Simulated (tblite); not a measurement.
Input of a run (GFN2-xTB geometry optimisation, gas phase (tblite 0.8.0)), started from a force field or distance geometry:
```
{"job": {"kind": "relax", "xc": "GFN2-xTB", "basis": "xTB"}, "charge": 0, "multiplicity": 1}
C      3.946000    -1.011900     0.816100
C      2.585800    -0.438500     0.633100
C      1.492000     0.021300     0.508100
P     -0.137100     0.735000     0.280300
C     -0.063400     1.940500    -1.044100
S     -0.517400     1.588700     1.734100
N     -1.333000    -0.496300     0.045700
C     -1.923100    -0.452400    -1.269700
C     -2.439400    -0.383700     1.000500
H      3.827700    -2.099400     0.905300
H      4.495600    -0.529900     1.636300
H      4.555700    -0.843600    -0.103600
H     -1.029800     2.444600    -1.172900
H      0.259000     1.415100    -1.987600
H      0.768400     2.641900    -0.811500
H     -3.035000    -0.370500    -1.137300
H     -1.517500     0.424700    -1.820600
H     -1.746800    -1.378200    -1.870300
H     -2.565500     0.686800     1.261000
H     -3.380900    -0.696900     0.521000
H     -2.250100    -1.025700     1.875800
```

Output (eV, eV/Å):
```
step      E/eV     max force
  0    -749.39368   14.051
  1    -750.21592    6.028
  2    -750.53974    6.616
  3    -751.01112    1.547
  4    -751.10114    1.223
  5    -751.28846    0.789
  6    -751.31678    0.470
  7    -751.37166    0.684
  8    -751.41454    0.705
  9    -751.48609    0.715
 10    -751.53970    0.458
 11    -751.57338    0.386
 12    -751.59502    0.340
 13    -751.61505    0.384
 14    -751.63322    0.355
 15    -751.64862    0.251
 16    -751.66053    0.230
 17    -751.67159    0.251
 18    -751.68390    0.301
 19    -751.69749    0.259
 20    -751.70972    0.252
 21    -751.71908    0.246
 22    -751.72717    0.223
 23    -751.73399    0.223
 24    -751.73652    0.375
 25    -751.74328    0.178
 26    -751.74627    0.131
 27    -751.75037    0.164
 28    -751.75337    0.198
 29    -751.75753    0.182
 30    -751.76045    0.129
 31    -751.76351    0.138
 32    -751.76757    0.225
 33    -751.77390    0.267
 34    -751.78188    0.220
 35    -751.78987    0.251
 36    -751.79662    0.224
 37    -751.80290    0.200
 38    -751.80940    0.179
 39    -751.81503    0.170
 40    -751.81976    0.180
 41    -751.82464    0.177
 42    -751.82995    0.195
 43    -751.83524    0.286
 44    -751.84147    0.210
 45    -751.84882    0.187
 46    -751.85983    0.252
 47    -751.86752    0.201
 48    -751.87649    0.264
 49    -751.88355    0.205
 50    -751.89046    0.195
 51    -751.89948    0.146
 52    -751.90392    0.147
 53    -751.90740    0.135
 54    -751.90975    0.131
 55    -751.91308    0.158
 56    -751.91729    0.163
 57    -751.92205    0.187
 58    -751.92609    0.178
 59    -751.92884    0.098
 60    -751.93146    0.124
 61    -751.93379    0.131
 62    -751.93622    0.120
 63    -751.93820    0.109
 64    -751.94008    0.119
 65    -751.94172    0.118
 66    -751.94361    0.139
 67    -751.94579    0.137
 68    -751.94761    0.093
 69    -751.94866    0.085
 70    -751.94931    0.064
 71    -751.95005    0.080
 72    -751.95116    0.094
 73    -751.95251    0.079
 74    -751.95385    0.090
 75    -751.95507    0.093
 76    -751.95623    0.099
 77    -751.95739    0.088
 78    -751.95853    0.072
 79    -751.95957    0.075
 80    -751.96064    0.092
 81    -751.96191    0.131
 82    -751.96355    0.149
 83    -751.96498    0.102
 84    -751.96589    0.053
 85    -751.96631    0.037
 86    -751.96657    0.041
 87    -751.96680    0.036
 88    -751.96697    0.027
 89    -751.96707    0.025
 90    -751.96717    0.021
 91    -751.96731    0.027
 92    -751.96753    0.034
 93    -751.96776    0.030
 94    -751.96793    0.029
 95    -751.96804    0.025
 96    -751.96814    0.022
 97    -751.96825    0.023
 98    -751.96837    0.019
 99    -751.96847    0.022
100    -751.96856    0.028
101    -751.96866    0.027
102    -751.96879    0.026
103    -751.96894    0.019
104    -751.96905    0.020
105    -751.96912    0.060
106    -751.96918    0.053
107    -751.96927    0.028
108    -751.96962    0.051
109    -751.96986    0.057
110    -751.97018    0.044
111    -751.97048    0.046
112    -751.97094    0.062
113    -751.97149    0.064
114    -751.97204    0.040
115    -751.97241    0.035
116    -751.97267    0.041
117    -751.97293    0.048
118    -751.97322    0.045
119    -751.97346    0.039
120    -751.97357    0.019
121    -751.97364    0.033
122    -751.97369    0.019
123    -751.97376    0.022
124    -751.97380    0.037
125    -751.97386    0.037
126    -751.97393    0.017
127    -751.97397    0.015
128    -751.97401    0.021
129    -751.97404    0.025
130    -751.97407    0.017
131    -751.97408    0.007
```

Problem. Summarise the run.

Solution. The energy falls by 249.0 kJ/mol over 131 L-BFGS steps, the largest force on an atom goes from 14.05 to 0.007 eV/Å, and the atoms move by 0.673 Å rms after alignment. The bond that changes most is P4=S6 (ends: phosphorus bonded to 2 C, N and S; sulfur bonded to P), which lengthens by 0.207 Å. Bonds longer at the end by more than 0.005 Å: 4 of 20; shorter: 16. Among the angles that change most is C2–C3–P4, from 178.5° to 167.9°. Among the dihedrals that turn most is C8–N7–C9–H19, from -93° to 175°. The energy never rose by more than 1e-5 eV on the way. The first step brought 32 % of the lowering.

Problem. What are the final bond lengths?

Solution. C1–C2 1.442 Å, C2≡C3 1.207 Å, C3–P4 1.774 Å, P4–C5 1.836 Å, P4=S6 1.936 Å, P4–N7 1.687 Å, N7–C8 1.448 Å, N7–C9 1.448 Å, C1–H10 1.090 Å, C1–H11 1.090 Å, C1–H12 1.090 Å, C5–H13 1.090 Å, C5–H14 1.087 Å, C5–H15 1.089 Å, C8–H16 1.093 Å, C8–H17 1.088 Å, C8–H18 1.096 Å, C9–H19 1.090 Å, C9–H20 1.092 Å, C9–H21 1.096 Å. Numbering counts from 1 in the input's order; the species is `CN(C)[P@](C#CC)(=S)C`.

GFN2-xTB frequencies show an imaginary mode (30i cm⁻¹), so the point is no minimum at that level.

The numbers are calculated, not measured.
